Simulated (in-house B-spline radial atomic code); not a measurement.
Successive ionisation energies of curium; each step leads to the configuration of the next row (after the last: [Kr] 4d10 4f14 5s2 5p2). Dirac energy differences include first-order Breit, QED and recoil terms. NIST's values go from ground level to ground level; the uncertainty of those that are theory runs from under 0.1 % in few-electron ions to several per cent in heavy many-electron ones. Computed with a B-spline radial code for spherical atoms: Dirac-Hartree-Fock, average of the configuration, finite nuclei.

```csv
ion,configuration,ionisation energy (eV),tabulated value (eV),tabulated kind,computed minus tabulated (eV),highest orbital,largest mean radius (bohr)
Cm17+,[Xe] 4f14 5d10 6s1,331.9,332,tabulated theory,-0.1,6s1/2,1.1399
Cm18+,[Xe] 4f14 5d10,465.4,460,tabulated theory,5.4,5d5/2,0.76312
Cm19+,[Xe] 4f14 5d9,?,?,tabulated theory,?,?,?
Cm20+,[Xe] 4f14 5d8,?,?,tabulated theory,?,?,?
Cm21+,[Xe] 4f14 5d7,555.2,550,tabulated theory,5.2,5d5/2,0.74082
Cm22+,[Xe] 4f14 5d6,586.0,580,tabulated theory,6.0,5d5/2,0.73395
Cm23+,[Xe] 4f14 5d5,617.2,611,tabulated theory,6.2,5d5/2,0.72728
Cm24+,[Xe] 4f14 5d4,648.8,657,tabulated theory,-8.2,5d5/2,0.72079
Cm25+,[Xe] 4f14 5d3,680.8,689,tabulated theory,-8.2,5d5/2,0.71446
Cm26+,[Xe] 4f14 5d2,713.2,723,tabulated theory,-9.8,5d5/2,0.7083
Cm27+,[Xe] 4f14 5d1,746.0,755,tabulated theory,-9.0,5d5/2,0.70228
Cm28+,[Xe] 4f14,?,?,tabulated theory,?,?,?
Cm29+,[Kr] 4d10 4f14 5s2 5p5,968.9,950,tabulated theory,18.9,5p3/2,0.64688
Cm30+,[Kr] 4d10 4f14 5s2 5p4,1005.0,990,tabulated theory,15.0,5p3/2,0.64267
Cm31+,[Kr] 4d10 4f14 5s2 5p3,1041.4,1030,tabulated theory,11.4,5p3/2,0.63854
```

Q: Fill in the row of Cm19+.

A: ionisation energy (eV): 494.9; tabulated value (eV): 489; computed minus tabulated (eV): 5.9; highest orbital: 5d5/2; largest mean radius (bohr): 0.75518.

Q: Fill in the row of Cm20+.

A: ionisation energy (eV): 524.9; tabulated value (eV): 518; computed minus tabulated (eV): 6.9; highest orbital: 5d5/2; largest mean radius (bohr): 0.74789.

Q: Fill in the row of Cm28+.

A: ionisation energy (eV): 933.1; tabulated value (eV): 910; computed minus tabulated (eV): 23.1; highest orbital: 5p3/2; largest mean radius (bohr): 0.65162.

Where a p, d or f electron is removed, the computed value is a mean over both j, so it misses the tabulated one by a part of the spin-orbit splitting; averaging over terms and missing correlation add to the gap, relatively most at low charge.

Time and hardware: 16 timed runs behind this took 0.88 to 2.3 s of wall time each (median 1.1 s), on one thread (processor not recorded).
